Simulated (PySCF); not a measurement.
## Cm³⁺ (curium, charge +3): PBE0 calculation

Configuration: [Rn] 5f7, high-spin 8S determinant. Computed with PySCF 2.14 in cc-pVTZ-X2C, with scalar relativity by spin-free X2C-1e.

```
Total energy                        : -31226.12 hartree
One-electron energy                 : -42232.87 hartree
Hartree (Coulomb) energy            : 11533.07 hartree
Exchange-correlation energy         : -526.32 hartree
⟨S²⟩                                : 15.7541
⟨L²⟩                                : 0.000
Sum of ⟨r⟩                          : 47.65 bohr
Sum of ⟨r²⟩                         : 49.93 bohr²
Langevin diamagnetic susceptibility : -39.5 ×10⁻⁶ cm³/mol
Time after the integrals            : 9.2 s of wall time on 2 threads of Neoverse-V2 (shared host)
```

```
shell  electrons  mean orbital energy (hartree)  rms radius, mean of both spins (bohr)
 1s β          1                    -4713.48515                                 0.0143
 1s α          1                    -4713.48515                                 0.0143
 2s α          1                     -898.16272                                 0.0580
 2s β          1                     -898.16162                                 0.0580
 2p α          3                     -742.62436                                 0.0552
 2p β          3                     -742.62325                                 0.0552
 3s α          1                     -231.55917                                  0.148
 3s β          1                     -231.52250                                  0.148
 3p α          3                     -188.46320                                  0.154
 3p β          3                     -188.42314                                  0.154
 3d α          5                     -150.27041                                  0.142
 3d β          5                     -150.23364                                  0.142
 4s α          1                      -61.66386                                  0.318
 4s β          1                      -61.64032                                  0.318
 4p α          3                      -47.45118                                  0.343
 4p β          3                      -47.43082                                  0.343
 4d α          5                      -33.01998                                  0.359
 4d β          5                      -32.99688                                  0.359
 4f α          7                      -18.49175                                  0.354
 4f β          7                      -18.44704                                  0.354
 5s α          1                      -14.91631                                  0.651
 5s β          1                      -14.79190                                  0.651
 5p α          3                      -10.39468                                  0.731
 5p β          3                      -10.22862                                  0.731
 5d α          5                       -5.57521                                  0.860
 5d β          5                       -5.34886                                  0.860
 6s α          1                       -3.09807                                   1.43
 6s β          1                       -2.93481                                   1.43
 6p α          3                       -1.95021                                   1.75
 6p β          3                       -1.82933                                   1.75
 5f α          7                       -1.26216                                   1.30
```

Spin-orbit coupling, which splits the p, d and f shells strongly at this Z, is absent.

Densities and radii are taken from the X2C orbitals without a picture-change correction, which distorts them close to the nucleus.
